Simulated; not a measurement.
Computed with an electronic-structure code on PBE0-D4/def2-TZVP structures; ΔE is electronic, products minus reactants. CCSD(T)/CBS adds triple-zeta CCSD(T) − MP2 to the extrapolated MP2 energy (def2 sets, frozen cores). DFT in def2-TZVPP. One conformer a species, not always the lowest.

Reaction (substitution at a C–C bond): `CC1=C(N)S1` + `BSC(O)O` → `BSC(O)OC` + `NC1=CS1`

`CC1=C(N)S1`:

Cartesian coordinates in Å:
```
C -0.101 1.736 0.120
C -0.391 0.309 0.036
C -0.156 -0.943 -0.107
N 0.677 -1.986 -0.325
S -1.937 -0.757 -0.036
H -0.550 2.280 -0.717
H 0.980 1.900 0.097
H -0.494 2.168 1.046
H 1.647 -1.829 -0.097
H 0.326 -2.879 -0.017
```

`BSC(O)O`:

Z-matrix (Å, degrees):
```
C
S 1 1.873
O 1 1.364 2 112.1
O 1 1.388 2 109.4 3 120.3
H 1 1.094 2 105.6 3 -117.1
B 2 1.753 1 103.2 3 120.6
H 3 0.965 1 108.2 2 76.0
H 4 0.962 1 109.2 2 47.1
H 6 1.195 2 120.4 1 -0.0
H 6 1.191 2 117.0 1 179.6
```

`BSC(O)OC`:

```xyz
13

B    -0.743   -0.337    2.216
S     0.737    0.131    1.405
C     0.133    0.887   -0.202
O     0.422    2.221   -0.253
O     0.726    0.257   -1.276
C     0.272   -1.057   -1.514
H    -1.803   -0.168    1.690
H    -0.638   -0.831    3.296
H    -0.957    0.771   -0.194
H     1.370    2.322   -0.396
H     0.751   -1.391   -2.433
H    -0.816   -1.077   -1.645
H     0.545   -1.729   -0.694
```

`NC1=CS1`:

```xyz
7

N    -0.504    0.944    0.632
C    -0.056   -0.058   -0.141
C     0.875   -0.821   -0.587
S    -0.765   -1.064   -1.442
H    -1.496    0.977    0.791
H     0.068    1.209    1.418
H     1.878   -1.187   -0.671
```

| level | ΔE (kJ/mol) |
| --- | --- |
| ωB97X-V | 59.5 |
| PBE | 68.2 |

Task: What does CCSD(T)/CBS give? (Best estimate.)

Result: Computed: +64.2 kJ/mol. The listed levels differ from it by -4.7, 4.0 kJ/mol.

Largest T1 diagnostic among the species: 0.014.

CCSD(T)/CBS has its own doubt, a few kJ/mol and more with outer-core shells, so smaller differences from it don't rank the levels.

Wall-clock times of runs on species here (7 to 13 atoms): PBE0-D4/def2-TZVPP single point (4 runs), 2.4 to 4 s each on 2 to 4 threads, plus one NVIDIA H100 GPU for one of the runs; wB97X-V/def2-TZVPP single point (4 runs), 6.5 to 13 s each on 2 to 4 threads, plus one NVIDIA H100 GPU for one of the runs; CCSD(T)/def2-TZVPP single point (4 runs), 14 s to 2 min each on 2 to 4 threads, plus one NVIDIA H100 GPU for one of the runs; PBE0-D4/def2-TZVP vibrational analysis, 75 s on 2 threads. They ran on AMD EPYC 7R13 or Arm Neoverse V1. The hosts and some GPUs were shared, so the times are rough. The program was a development build.
